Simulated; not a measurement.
All-electron atom: Po I in [Hg] 6p4.

Calculated with a radial shooting solver on a logarithmic mesh with Libxc functionals: Dirac Kohn-Sham, LDA (Slater exchange, Perdew-Zunger correlation), spin-unpolarised, spherical densities, finite nucleus; open shells fill j = l - 1/2 first; Fermi nuclear charge, rms radius 5.5628 fm.

Energy parts (eV):
total: -604873.28
kinetic: 709532.32
electron-nucleus: -1535693.87
Hartree: 232041.40
exchange-correlation: -10753.13

Orbitals (lengths in bohr, moments of r in powers of bohr):
orbital  occ.  eigenvalue (eV)      <r^2>   <1/r>  small-component weight
1s1/2       2        -92962.59  0.0003362   105.0                1.03e-01
2s1/2       2        -16765.23   0.005025   26.09                2.39e-02
2p1/2       2        -16128.87   0.003519   26.07                2.40e-02
2p3/2       4        -13675.35   0.004697   20.52                2.10e-02
3s1/2       2        -4067.559    0.03254   9.560                8.07e-03
3p1/2       2        -3776.865    0.02947   9.479                8.03e-03
3p3/2       4        -3225.757    0.03576   8.022                7.14e-03
3d3/2       4        -2745.783    0.02717   7.926                7.04e-03
3d5/2       6        -2629.291    0.02886   7.607                6.80e-03
4s1/2       2        -944.4952     0.1549   4.073                2.82e-03
4p1/2       2        -817.1564     0.1564   3.967                2.72e-03
4p3/2       4        -680.1728     0.1870   3.460                2.38e-03
4d3/2       4        -472.0856     0.1923   3.269                2.17e-03
4d5/2       6        -446.5163     0.2027   3.156                2.09e-03
4f5/2       6        -175.5557     0.2162   2.836                1.73e-03
4f7/2       8        -169.5731     0.2223   2.794                1.70e-03
5s1/2       2        -170.7406     0.7343   1.723                7.95e-04
5p1/2       2        -125.6762     0.8303   1.604                7.07e-04
5p3/2       4         -98.2891      1.011   1.417                5.94e-04
5d3/2       4         -34.7039      1.537   1.144                4.03e-04
5d5/2       6         -31.2458      1.651   1.100                3.78e-04
6s1/2       2         -16.6991      4.808  0.6288                1.32e-04
6p1/2       2          -7.3543      7.500  0.5045                8.42e-05
6p3/2       2          -4.9357      10.23  0.4285                6.07e-05
7s1/2       0          -0.6573      57.70  0.1796                1.05e-05

The highest occupied level is 6p3/2 at -4.936 eV. Summed over all electrons, <r^2> = 75.32 bohr^2, which gives a Langevin (diamagnetic) susceptibility term of -59.7 x 10^-6 cm^3/mol.

Time and hardware: the calculation behind this needed 0.17 s of wall time on one thread (processor not recorded).
